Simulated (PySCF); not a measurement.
Au(CO)(SeMe), C₂H₃AuOSe (singlet state).
Geometry (PBE0-D3(BJ)/def2-SVP, Å), atoms numbered from 1 in this order:
```xyz
8
C2H3AuOSe angstrom
Au     0.491   -1.020    1.038
C      0.436   -1.170    2.973
O      0.393   -1.239    4.103
Se     0.573   -0.873   -1.349
C     -0.346    0.838   -1.632
H     -1.358    0.821   -1.209
H     -0.416    0.974   -2.719
H      0.228    1.668   -1.203
```

The closed-shell ground state was solved at several levels (PySCF, density fitting, gas phase). Atoms past krypton carry effective core potentials; spin–orbit coupling is left out.

```json
{"level": "B3LYP/pcSseg-1 (def2-TZVP on Au)", "basis functions": "147", "HOMO (eV)": "-5.80", "LUMO (eV)": "-2.48", "gap (eV)": "3.32", "dipole (D)": "2.54"}
{"level": "CAM-B3LYP/def2-SVPD", "basis functions": "163", "HOMO (eV)": "-7.17", "LUMO (eV)": "-1.32", "gap (eV)": "5.85", "dipole (D)": "3.12"}
```

**Question.** What might PBE0/pcSseg-1 (def2-TZVP on Au) (147 basis functions) give for the same quantities?

**Answer.** HOMO -6.00 eV, LUMO -2.28 eV, gap 3.72 eV, dipole 2.83 D.

**Question.** Over all these levels, which gives the widest orbital gap and which the narrowest?

**Answer.** CAM-B3LYP/def2-SVPD (range-separated hybrid) has the widest, 5.85 eV, and B3LYP/pcSseg-1 (def2-TZVP on Au) (global hybrid, 20 % exact exchange) the narrowest, 3.32 eV. Functional and basis both differ between the two, so the spread mixes both effects.

**Question.** How far do the dipole and the HOMO energy spread over the levels?

**Answer.** The dipole runs from 2.54 to 3.12 D (mean 2.83 D) and the HOMO from -7.17 to -5.80 eV.

Wall time of the runs with 8 atoms in the input: PBE0/pcSseg-1 Au:def2-TZVP NMR shielding, 11 s; B3LYP/pcSseg-1 Au:def2-TZVP NMR shielding, 11 s; TDDFT CAM-B3LYP/def2-SVPD, 44 s. They ran on one thread (processor not recorded). Each time covers all that its run computed.
